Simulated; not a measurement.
A set of 12 reactions (substitution), with CCSD(T)/CBS values in kJ/mol:

```json
{"reaction": "`CC(=O)[SiH3]` + `COCO` → `COCOC(C)=O` + SiH₄", "ΔE": "-52.1"}
{"reaction": "`COC#CN` + H–F → `NC#CF` + CH₃OH", "ΔE": "63.8"}
{"reaction": "`NCOC=[Se]` + `O=CO` → `NCOC=O` + `OC=[Se]`", "ΔE": "28.4"}
{"reaction": "`CC(F)(Cl)I` + CH₃OH → `COC(C)(F)Cl` + HI", "ΔE": "-22.7"}
{"reaction": "`N#CCCO` + `OB[SiH3]` → `OCOB[SiH3]` + `CC#N`", "ΔE": "13.2"}
{"reaction": "`B/C=C/CF` + `[SiH3][SeH]` → `B/C=C/[Se][SiH3]` + `CF`", "ΔE": "8.0"}
{"reaction": "`ClBC1CO1` + `BO` → `BOC1CO1` + `BCl`", "ΔE": "74.2"}
{"reaction": "`CC[O][SbH][CH3]` + `[SiH3]S` → `CCS[SiH3]` + `[CH3][SbH][OH]`", "ΔE": "-32.5"}
{"reaction": "`CC(=O)O[SiH3]` + H₂Se → `O=C([SeH])O[SiH3]` + CH₄", "ΔE": "7.1"}
{"reaction": "`COC[SeH]` + `CB(N)S` → `CSB(C)N` + `OC[SeH]`", "ΔE": "-26.2"}
{"reaction": "`[CH3][Ge]([CH3])([CH3])[Br]` + `CO[Si](F)(F)S` → `CO[Si](F)(F)SC` + `[CH3][GeH]([CH3])[Br]`", "ΔE": "52.3"}
{"reaction": "`FC(F)(F)C[O][GaH2]` + `C=CS` → `C=CSC(F)(F)F` + `C[O][GaH2]`", "ΔE": "55.7"}
```

Isolated molecules relaxed with PBE0-D4/def2-TZVP; ΔE leaves out vibrations. CBS: MP2 limit from def2 TZ/QZ plus the TZ coupled-cluster correction, frozen cores. This one scheme is used for every species. Double bonds are as drawn, so ΔE can hold a change between cis and trans. Functionals use def2-TZVPP. B3LYP here is the variant with VWN-RPA as its local correlation; programs differ in this. Elements past krypton have def2 core potentials. For Br, Ga, Ge, I, Sb, Se outer-core shells are correlated without core-valence functions, which leaves a few kJ/mol of doubt a bond. Scalar relativity is left out up to krypton. Each species was taken in one conformer, which may not be the lowest.

Task: Give the mean, mean absolute and largest difference (level minus CCSD(T)/CBS, kJ/mol) for: PBE-D4, PBE0-D4, B3LYP-D4, ωB97X-V, ωB97M-V, PBE, r2SCAN, HF/def2-TZVPP, SCS-MP2/def2-TZVPP, HF/def2-QZVPP, MP2/def2-QZVPP, HF/CBS(def2), MP2/CBS(def2), CCSD/CBS(def2). (Estimate.)

Result: Computed: 
```json
{"level": "PBE-D4", "mean": "-4.1", "mean absolute": "4.7", "largest": "-13.1"}
{"level": "PBE0-D4", "mean": "-2.5", "mean absolute": "2.7", "largest": "-7.1"}
{"level": "B3LYP-D4", "mean": "-3.1", "mean absolute": "4.9", "largest": "-8.1"}
{"level": "ωB97X-V", "mean": "-2.7", "mean absolute": "6.0", "largest": "-16.2"}
{"level": "ωB97M-V", "mean": "-1.9", "mean absolute": "4.3", "largest": "-13.3"}
{"level": "PBE", "mean": "-3.9", "mean absolute": "4.3", "largest": "-12.3"}
{"level": "r2SCAN", "mean": "-4.1", "mean absolute": "4.5", "largest": "-10.1"}
{"level": "HF/def2-TZVPP", "mean": "-0.8", "mean absolute": "13.0", "largest": "-29.9"}
{"level": "SCS-MP2/def2-TZVPP", "mean": "-0.9", "mean absolute": "2.4", "largest": "-5.6"}
{"level": "HF/def2-QZVPP", "mean": "-1.0", "mean absolute": "12.9", "largest": "-28.8"}
{"level": "MP2/def2-QZVPP", "mean": "0.0", "mean absolute": "4.7", "largest": "-8.2"}
{"level": "HF/CBS(def2)", "mean": "-1.0", "mean absolute": "12.9", "largest": "-28.6"}
{"level": "MP2/CBS(def2)", "mean": "0.4", "mean absolute": "5.5", "largest": "11.5"}
{"level": "CCSD/CBS(def2)", "mean": "0.8", "mean absolute": "2.2", "largest": "4.8"}
```

The largest T1 diagnostic in the set is 0.017, for `OC=[Se]` (customary mark 0.02).

CCSD(T)/CBS is a level of theory with its own doubt, and the functionals carry their triple-zeta basis error, so these figures describe this set and don't rank the functionals.

Wall times of runs on species here (2 to 15 atoms): PBE-D4/def2-TZVPP single point (47 runs), 0.2 to 9.6 s each on 2 to 4 threads, plus one NVIDIA H100 GPU for 4 of the runs; B3LYP-D4/def2-TZVPP single point (47 runs), 0.25 to 23 s each on 2 to 4 threads, plus one NVIDIA H100 GPU for 4 of the runs; wB97X-V/def2-TZVPP single point (47 runs), 0.4 to 19 s each on 2 to 4 threads, plus one NVIDIA H100 GPU for 4 of the runs; CCSD(T)/def2-TZVPP single point (47 runs), 0.25 s to 7.7 min each on 2 to 4 threads, plus one NVIDIA H100 GPU for 9 of the runs; CCSD(T)/def2-QZVPP single point (14 runs), 0.75 s to 8 min each on 2 to 4 threads, plus one NVIDIA H100 GPU for 2 of the runs; PBE0-D4/def2-TZVP vibrational analysis (35 runs), 1.2 s to 8.4 min each on 2 to 4 threads, plus one NVIDIA H100 GPU for one of the runs. They ran on various AMD EPYC, Arm Neoverse and Intel Xeon processors (where recorded). Some hosts and some GPUs were shared with other jobs. The program was a development build.
